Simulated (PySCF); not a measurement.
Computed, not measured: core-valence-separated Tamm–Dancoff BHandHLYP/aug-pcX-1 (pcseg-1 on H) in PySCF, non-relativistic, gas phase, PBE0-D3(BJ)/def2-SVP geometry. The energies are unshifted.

Main lines of an unknown, eV (oscillator strength): C K: 282.2 (0.058), 282.6 (0.056), 282.7 (0.065), 283.1 (0.051), 283.2 (0.056). Listed: the first five lines at most of each edge with a tenth or more of its strongest line's intensity; roots within 0.03 eV on the same or equivalent atoms are summed. Only the lowest roots were sought, and the top ones are left out.

**Question.** Which candidate gives them?
A. `C#C[C@@H]1C[C@@H]2C[C@@H]21`
B. `C#CC#CCCC`
C. `C[C@@]12C=C[C@H]3[C@@H]1[C@H]32`
D. `C#CC(=C)CC=C`

**Answer.** D. 

- `C#CC(=C)CC=C`: C K: 282.2 (0.058), 282.6 (0.056), 282.7 (0.065), 283.1 (0.051), 283.2 (0.056). First C line listed at 282.2 eV, hole on the terminal =CH2 carbon (1s→π*).
- `C[C@@]12C=C[C@H]3[C@@H]1[C@H]32`: C K: 282.6 (0.055), 282.7 (0.058), 285.4 (0.009), 285.5 (0.067), 285.7 (0.031). First C line listed at 282.6 eV, hole on the alkene CH carbon (1s→π*).
- `C#C[C@@H]1C[C@@H]2C[C@@H]21`: C K: 283.6 (0.072), 283.7 (0.141), 283.7 (0.014), 286.0 (0.014), 286.1 (0.027). First C line listed at 283.6 eV, hole on the terminal alkyne carbon (1s→π*).
- `C#CC#CCCC`: C K: 283.2 (0.058), 283.2 (0.059), 283.4 (0.121), 283.6 (0.015), 283.7 (0.076). First C line listed at 283.2 eV, hole on the terminal alkyne carbon (1s→π*).

One conformer each; other structures than these candidates weren't tested.

Conformer computed: `[CH:1]#[C:2][C:3](=[CH2:4])[CH2:5][CH:6]=[CH2:7]`: C2–C3–C5–C6 63°, C3–C5–C6–C7 123°.

Timing: 4 timed runs behind this (inputs of 15 atoms) needed 54 to 86 s of wall time each, on one thread (processor not recorded).
